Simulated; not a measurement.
**MP2, SCS-MP2 and SOS-MP2 from spin components**

System: glyoxal (C$_{2}$H$_{2}$O$_{2}$), singlet, geometry from GFN2-xTB. Level: the program with MP2/3-21G. Sums are taken with unrounded values, so a last digit can differ.

The input:
Input:
```yaml
crystal:
  periodic: [false, false, false]
  atoms:
    - {symbol: C, position_ang: [0.02026430, 0.75833993, 0.00748046]}
    - {symbol: C, position_ang: [-0.02026430, -0.75833993, -0.00748046]}
    - {symbol: O, position_ang: [1.03960208, 1.38537393, 0.03158832]}
    - {symbol: H, position_ang: [-0.97907997, 1.22841153, -0.00597192]}
    - {symbol: O, position_ang: [-1.03960208, -1.38537393, -0.03158832]}
    - {symbol: H, position_ang: [0.97907997, -1.22841153, 0.00597192]}
basis:
  gaussian:
    orbitals: 3-21G.json
magnetization: {spin_polarized: false}
correlation: {method: mp2}
```
The basis file holds 3-21G in the JSON format of the Basis Set Exchange.

It gave an SCF energy of -225.305688 Eh, a same-spin correlation energy of -0.106550 Eh and an opposite-spin one of -0.314930 Eh.

Q: Work out the MP2, SCS-MP2 (6/5 and 1/3) and SOS-MP2 (1.3 and 0) correlation and total energies.

A: MP2: -0.314930 + (-0.106550) = -0.421480 Eh, total -225.727168 Eh, as the program printed. SCS-MP2: 1.2 × (-0.314930) + (-0.106550)/3 = -0.413432 Eh, total -225.719120 Eh. SOS-MP2: 1.3 × (-0.314930) = -0.409409 Eh, total -225.715096 Eh. Opposite spins carry 75 % of the MP2 correlation; same-spin pairs are already kept apart by exchange.
